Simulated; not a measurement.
BH₇NPSi, SMILES `BP(N)[SiH3]`. The species carries charge 0 and has multiplicity 1.

| atom | x (Å) | y (Å) | z (Å) |
| --- | --- | --- | --- |
| B1 | 1.457 | 1.255 | -0.087 |
| P2 | 0.620 | -0.335 | -0.393 |
| N3 | -0.229 | -0.349 | -1.864 |
| Si4 | -0.763 | -0.685 | 1.335 |
| H5 | 1.863 | 1.430 | 1.023 |
| H6 | 1.696 | 2.022 | -0.970 |
| H7 | -1.017 | 0.272 | -1.967 |
| H8 | -0.424 | -1.262 | -2.243 |
| H9 | 0.023 | -0.545 | 2.586 |
| H10 | -1.313 | -2.063 | 1.236 |
| H11 | -1.913 | 0.260 | 1.344 |

Q: What are the harmonic wavenumbers in cm⁻¹ at PBE0-D4/def2-TZVP (finite differences of forces, unscaled)? (Estimate.)

A: The calculation gave: 81, 122, 154, 229, 292, 424, 460, 473, 565, 572, 695, 754, 869, 883, 901, 919, 958, 992, 1156, 1601, 2207, 2220, 2241, 2592, 2691, 3579, 3679.

Q: Is this a minimum?

A: Yes, all 27 modes are real.

Q: Give the ideal-gas thermochemistry at 298.15 K and 1 bar (rigid rotor, harmonic oscillator; point group C1, symmetry number 1).

A: Zero-point energy 193.3 kJ/mol; H(298) − E = 215.6 kJ/mol; entropy 349.6 J/(mol·K), of which translation 165.1, rotation 110.4, vibration 74.0; G(298) − E = 111.4 kJ/mol. Modes under 100 cm⁻¹ are hindered rotations or soft bends, so the harmonic entropy is rough.

Q: And at 400, 500, 600, 800 and 1000 K?

A: 
```csv
T (K),H − E (kJ/mol),S (J/mol/K),G − E (kJ/mol)
400,228.8,387.5,73.8
500,243.7,420.7,33.3
600,260.1,450.5,-10.3
800,296.1,502.3,-105.7
1000,335.6,546.3,-210.6
```

Wall-clock times of runs on this molecule (11 atoms): PBE0-D4/def2-TZVP relaxation, 62 s; PBE0-D4/def2-TZVP vibrational analysis, 3.7 min. They ran on 2 threads of Arm Neoverse V1. The hosts were shared, and the program was a development build.
